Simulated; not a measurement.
A set of 12 reactions (redistribution), with CCSD(T)/CBS values in kJ/mol:

| reaction | ΔE |
| --- | --- |
| `C=C[Si](C)(F)Cl` + `F[Si](F)(Cl)Br` → `C[Si](F)(Cl)Br` + `C=C[Si](F)(F)Cl` | -15.9 |
| `NCB(O)O` + `C[SiH](F)[SiH2]F` → `OB(O)[SiH2]F` + `C[SiH](F)CN` | 28.4 |
| `[F][Al]([Br])[Br]` + `[NH2][Mo]([OH])(=[S])=[S]` → `[NH2][Al]([Br])[Br]` + `[OH][Mo]([F])(=[S])=[S]` | 44.5 |
| `N[SiH2][GeH2][NH2]` + `OC[SiH](F)CF` → `[NH2][GeH2][SiH](N)O` + `C[SiH](F)CF` | -230.3 |
| `[BH2][GeH2][O][SiH2]F` + `CNP` → `F[SiH2]NP` + `[BH2][GeH2][O]C` | 66.9 |
| `[F][SbH][AlH2]` + `N=C([SiH3])[SeH]` → `N=[C]([AlH2])[SiH3]` + `[F][SbH][SeH]` | -40.0 |
| `[CH3][Mo]([NH2])(=[O])=[O]` + `CO[Si]Cl` → `[CH3][Mo](=[O])(=[O])[Cl]` + `CO[Si]N` | -16.9 |
| `NC(F)[B](F)[AlH2]` + `CBF` → `F[BH][AlH2]` + `CB(F)C(N)F` | 52.3 |
| `[OH][Ga]([OH])[SH]` + `[SiH3]O[SiH3]` → `[OH][Ga]([SH])[O][SiH3]` + `O[SiH3]` | 4.1 |
| `[NH]=[V]([NH2])([NH2])[OH]` + `N=[C]1[CH2][GeH]1[F]` → `[NH]=[V]([NH2])([NH2])[F]` + `N=[C]1[CH2][GeH]1[OH]` | -15.3 |
| `B[CH2][Zn][AlH][SiH3]` + `[CH3][SnH3]` → `[SiH3][AlH][SnH3]` + `B[CH2][Zn][CH3]` | -18.8 |
| `C[NH][In]([CH3])[F]` + `N[Si](F)(F)[SiH3]` → `[CH3][In]([F])[SiH3]` + `CN[Si](N)(F)F` | -113.5 |

Program: an electronic-structure code. Geometries: PBE0-D4/def2-TZVP. ΔE: electronic, gas phase. CCSD(T)/CBS is the MP2 limit (def2-TZVPP, def2-QZVPP) plus CCSD(T) − MP2 in def2-TZVPP, frozen cores. This one scheme is used for every species. Functionals use def2-TZVPP. B3LYP here is the variant with VWN-RPA as its local correlation; programs differ in this. def2 core potentials past Kr. For Br, Ga, Ge, In, Mo, Sb, Se, Sn, V outer-core shells are correlated without core-valence functions, which leaves a few kJ/mol of doubt a bond. Scalar relativity is left out up to krypton. One conformer a species, not always the lowest. Close contacts that the SMILES don't draw, and that count in the energies: Al···N 2.15 Å in `NC(F)[B](F)[AlH2]`.

(1) Give the mean, mean absolute and largest difference (level minus CCSD(T)/CBS, kJ/mol) for: PBE0-D4, B3LYP-D4, ωB97M-V, B2PLYP, PBE0, B3LYP, HF/def2-TZVPP, CCSD/def2-TZVPP, CCSD(T)/def2-TZVPP, HF/def2-QZVPP, SCS-MP2/def2-QZVPP, HF/CBS(def2), MP2/CBS(def2), CCSD/CBS(def2). (An estimate is asked.)

The largest T1 diagnostic in the set is 0.031, for `[NH]=[V]([NH2])([NH2])[F]` (customary mark 0.02).

CCSD(T)/CBS is a level of theory with its own doubt, and the functionals carry their triple-zeta basis error, so these figures describe this set and don't rank the functionals.

## Answers

(1) Computed: 
```
             level  mean  mean absolute  largest
           PBE0-D4   0.8            4.7     11.5
          B3LYP-D4  -0.6            4.1     -9.0
           ωB97M-V  -1.4            3.7    -11.0
            B2PLYP  -1.6            2.7     -8.6
              PBE0   0.6            4.7     12.0
             B3LYP  -1.0            4.6    -12.4
     HF/def2-TZVPP  -2.4            6.7    -17.9
   CCSD/def2-TZVPP  -0.2            2.6     -6.9
CCSD(T)/def2-TZVPP   0.3            2.1      6.7
     HF/def2-QZVPP  -2.6            7.1    -17.3
SCS-MP2/def2-QZVPP  -1.7            2.5    -13.2
      HF/CBS(def2)  -2.6            7.1    -17.2
     MP2/CBS(def2)  -2.0            4.1    -14.8
    CCSD/CBS(def2)  -0.4            1.4     -3.6
```

Wall times of runs on species here (4 to 13 atoms): PBE0-D4/def2-TZVPP single point (48 runs), 0.85 to 13 s each on 2 to 4 threads, plus one NVIDIA H100 GPU for 3 of the runs; B97M-V/def2-TZVPP single point (33 runs), 2.5 to 23 s each on 2 to 4 threads, plus one NVIDIA H100 GPU for one of the runs; wB97M-V/def2-TZVPP single point (48 runs), 2.9 to 32 s each on 2 to 4 threads, plus one NVIDIA H100 GPU for 3 of the runs; CCSD(T)/def2-QZVPP single point (2 runs), 14 to 28 s each on one NVIDIA H100 GPU, with 2 threads; PBE0-D4/def2-TZVP relaxation (48 runs), 4.8 s to 5 min each on 2 to 4 threads, plus one NVIDIA H100 GPU for 4 of the runs; CCSD(T)/def2-TZVPP single point (46 runs), 5.5 s to 9.7 min each on 2 to 4 threads, plus one NVIDIA H100 GPU for 5 of the runs. They ran on various AMD EPYC, Arm Neoverse and Intel Xeon processors (where recorded). Some hosts and some GPUs were shared with other jobs. The program was a development build.
